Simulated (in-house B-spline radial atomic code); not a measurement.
What moves the levels of Cn ([Rn] 5f14 6d10 7s2)? Level of theory: Dirac-Hartree-Fock, average of configuration, Fermi nucleus of rms radius 6.07159 fm; calculated with a B-spline radial code for spherical atoms.

Baseline run (computed): total energy -47328.1866 hartree, 1s1/2 at -7070.833 hartree, 6d5/2 at -12.03 eV with <r> = 1.795 bohr.

Scaling the speed of light c (a factor of 100 is close to the non-relativistic limit):

| c/c0 | ΔE (hartree) | 6d5/2 level (eV) | 6d5/2 <r> (bohr) |
| --- | --- | --- | --- |
| 0.95 | -1181.9 | -11.2731 | 1.823 |
| 0.98 | -430.48 | -11.737 | 1.805 |
| 1.02 | 384.69 | -12.3087 | 1.786 |
| 3 | 5906.4 | -18.2531 | 1.648 |
| 100 | 6393 | -18.9427 | 1.637 |

Changing the nucleus:

| nucleus | ΔE (eV) |
| --- | --- |
| Gaussian nucleus of rms radius 6.07159 fm | -49.9 |
| uniform spherical nucleus of rms radius 6.07159 fm | 9.05 |
| Gaussian nucleus of rms radius 0.01 fm | -4550 |
| Fermi nucleus of rms radius 5.9502 fm | -102 |
| Fermi nucleus of rms radius 6.193 fm | 102 |

A larger nucleus binds the electrons less, roughly as the density at the nucleus times the change of the nuclear <r²>. At equal rms radius the shape enters only through higher moments. A radius of 0.01 fm is nearly a point.

(1) The nuclear charge is raised by 0.1. What does the Hellmann-Feynman theorem predict for the energy, and what is found?

## Answers

(1) dE/dZ ≈ -Σ<1/r>, which is -1170.65 at the start and -1173.05 at the end; their mean times 0.1 is -117.19 hartree, and the two runs differ by -117.1 hartree. The gap comes from the finite nucleus, inside which the potential is weaker than 1/r.

Timing: 12 timed runs behind this took 0.87 to 4.1 s of wall time each (median 1.8 s), on one thread (processor not recorded).
